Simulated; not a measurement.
A set of 12 reactions (substitution), with CCSD(T)/CBS values in kJ/mol:

```
                                                                       reaction     ΔE
                                `[SiH3]NCS` + `N=CBO` → `OB/C=N/CS` + `N[SiH3]`  -13.6
                                `C=C=CC` + `NC(O)(F)F` → `CNC(O)(F)F` + `C=C=C`   33.8
                          `CCN[SiH2]Cl` + `C=C(N)O` → `C=C(O)NC` + `CN[SiH2]Cl`   33.0
                                      `NC[SiH2]S` + `CBO` → `CBOCN` + `[SiH3]S`   56.4
       `CC(C)C(C)S` + `[NH2][SnH]([F])[Cl]` → `C[NH][SnH]([F])[Cl]` + `CC(C)CS`   43.9
         `C[As](C)C` + `CN[SiH]([SiH3])Cl` → `CN(C)[SiH]([SiH3])Cl` + `C[AsH]C`   49.4
                                       `C=CCBr` + `OB(O)O` → `C=CCOB(O)O` + HBr   39.6
`C=C[N]([GeH3])[SiH2]Cl` + `[OH][InH2]` → `C=C[O][InH2]` + `Cl[SiH2][NH][GeH3]`   11.5
          `FC([SiH3])[O][GaH][Br]` + H₂Se → `FC([SiH3])[SeH]` + `[OH][GaH][Br]`  -20.7
                            `BN(B)CC=C` + `FC(F)(F)S` → `C=CCSC(F)(F)F` + `BNB`  -31.5
                        `CB(Cl)Br` + `N[Si](O)(F)F` → `CO[Si](N)(F)F` + `ClBBr`  111.4
      `O=CC1([SiH3])O[SiH2]1` + `O[SiH2]S` → `O=CS[SiH2]O` + `[SiH3]C1O[SiH2]1`    3.0
```

Program: an electronic-structure code. Geometries: PBE0-D4/def2-TZVP. ΔE: electronic, gas phase. CCSD(T)/CBS adds triple-zeta CCSD(T) − MP2 to the extrapolated MP2 energy (def2 sets, frozen cores). This one scheme is used for every species. DFT in def2-TZVPP. B3LYP here is the variant with VWN-RPA as its local correlation; programs differ in this. Elements past krypton have def2 core potentials. For As, Br, Ga, Ge, In, Se, Sn outer-core shells are correlated without core-valence functions, which leaves a few kJ/mol of doubt a bond. Scalar relativity is left out up to krypton. Each species was taken in one conformer, which may not be the lowest. Close contacts that the SMILES don't draw, and that count in the energies: Ga···F 2.17 Å in `FC([SiH3])[O][GaH][Br]`.

Give the mean, mean absolute and largest difference (level minus CCSD(T)/CBS, kJ/mol) for: PBE-D4, r2SCAN-D4, PBE0-D4, B3LYP-D4, ωB97X-V, ωB97M-V, r2SCAN, PBE0, B3LYP, HF/def2-TZVPP, MP2/def2-TZVPP, CCSD/def2-TZVPP, HF/def2-QZVPP, SCS-MP2/def2-QZVPP. (Best estimate.)

Computed: 
```tsv
level	mean	mean absolute	largest
PBE-D4	-2.3	2.7	-9.0
r2SCAN-D4	-1.5	3.0	7.3
PBE0-D4	-1.1	1.7	-4.2
B3LYP-D4	-3.1	4.1	-9.0
ωB97X-V	-2.3	4.5	10.5
ωB97M-V	-0.6	2.3	8.6
r2SCAN	-1.9	3.2	-8.4
PBE0	-2.3	2.8	-8.7
B3LYP	-5.3	5.5	-13.8
HF/def2-TZVPP	-5.5	10.2	-25.0
MP2/def2-TZVPP	1.9	3.0	5.9
CCSD/def2-TZVPP	-0.5	3.3	7.3
HF/def2-QZVPP	-5.8	10.4	-25.3
SCS-MP2/def2-QZVPP	-0.5	1.5	3.2
```

The largest T1 diagnostic in the set is 0.017, for `[OH][InH2]` (customary mark 0.02).

CCSD(T)/CBS is a level of theory with its own doubt, and the functionals carry their triple-zeta basis error, so these figures describe this set and don't rank the functionals.

Wall-clock times of runs on species here (2 to 18 atoms): PBE-D4/def2-TZVPP single point (48 runs), 0.55 to 24 s each on 2 to 8 threads, plus one NVIDIA H100 GPU for 6 of the runs; wB97X-V/def2-TZVPP single point (48 runs), 1.1 to 16 s each on 2 to 8 threads, plus one NVIDIA H100 GPU for 6 of the runs; CCSD(T)/def2-QZVPP single point (8 runs), 5 s to 1.9 min each on 2 to 4 threads, plus one NVIDIA H100 GPU for 4 of the runs; PBE0-D4/def2-TZVP vibrational analysis (35 runs), 3.5 s to 9.1 min each on 2 to 8 threads, plus one NVIDIA H100 GPU for 2 of the runs. They ran on various AMD EPYC, Arm Neoverse and Intel Xeon processors (where recorded). Some hosts and some GPUs were shared, and the program was a development build.
